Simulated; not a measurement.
`C[CH2][AlH][CH2]C` + `Cl[SiH2]Br` → `C[SiH](Cl)Br` + `C[CH2][AlH][CH3]` at 600 K and 1 bar (formal exchange of groups at a C–C bond).

Program: an electronic-structure code. Geometries: PBE0-D4/def2-TZVP. ΔE: electronic, gas phase. CCSD(T)/CBS adds triple-zeta CCSD(T) − MP2 to the extrapolated MP2 energy (def2 sets, frozen cores). For Br outer-core shells are correlated without core-valence functions, which leaves a few kJ/mol of doubt a bond. Scalar relativity is left out up to krypton. Each species was taken in one conformer, which may not be the lowest.

```
            species  CCSD(T)/CBS energy (Eh)  H − E (kJ/mol)  S (J/(mol·K))
`C[CH2][AlH][CH2]C`               -400.84332           433.9          499.9
       `Cl[SiH2]Br`              -3323.46904            89.0          356.5
     `C[SiH](Cl)Br`              -3362.75163           179.6          416.8
 `C[CH2][AlH][CH3]`               -361.58986           345.6          459.1
```

H − E and S are ideal-gas, rigid-rotor, harmonic terms from PBE0-D4/def2-TZVP, for one conformer and one mirror image of each species. 1 Eh = 2625.50 kJ/mol, R = 8.31446 J/(mol·K).

Q: By hand: ΔE, ΔH, ΔS and ΔG.

A: ΔE = (-3362.75163) + (-361.58986) − (-400.84332) − (-3323.46904) = -0.02913 Eh = -76.5 kJ/mol. Δ(H − E) = 179.6 + 345.6 − 433.9 − 89.0 = 2.3, so ΔH = -74.2 kJ/mol. ΔS = 416.8 + 459.1 − 499.9 − 356.5 = 19.5 J/(mol·K). ΔG = -74.2 − 600 × (19.5)/1000 = -85.9 kJ/mol.

Q: By hand: the equilibrium constant, and the temperature at which ΔG would vanish if ΔH and ΔS stayed fixed.

A: log₁₀ K = −ΔG/(RT ln 10) = 7.5. ΔH and −TΔS have one sign here, so there is no such temperature.

ΔH outweighs TΔS. A doubt of 5 kJ/mol in ΔE shifts log₁₀ K by 0.4 here. Other conformers and mirror images would add mixing entropy, several J/(mol·K) or more a flexible species. Modes under 60 cm⁻¹, often nearly free rotors, make the harmonic entropy too high. These are equilibria of isolated gas molecules and say nothing of rates. Largest T1 diagnostic: 0.009 (customary marks: 0.02 for closed shells, 0.045 for open ones).

Wall-clock times of runs on species here (5 to 16 atoms): PBE0-D4/def2-TZVP relaxation (4 runs), 13 to 31 s each; PBE0-D4/def2-TZVP vibrational analysis (4 runs), 38 s to 5 min each. They ran on 2 to 4 threads of various Arm Neoverse and Intel Xeon processors (where recorded). Some hosts were shared, so the times are rough. The program was a development build.
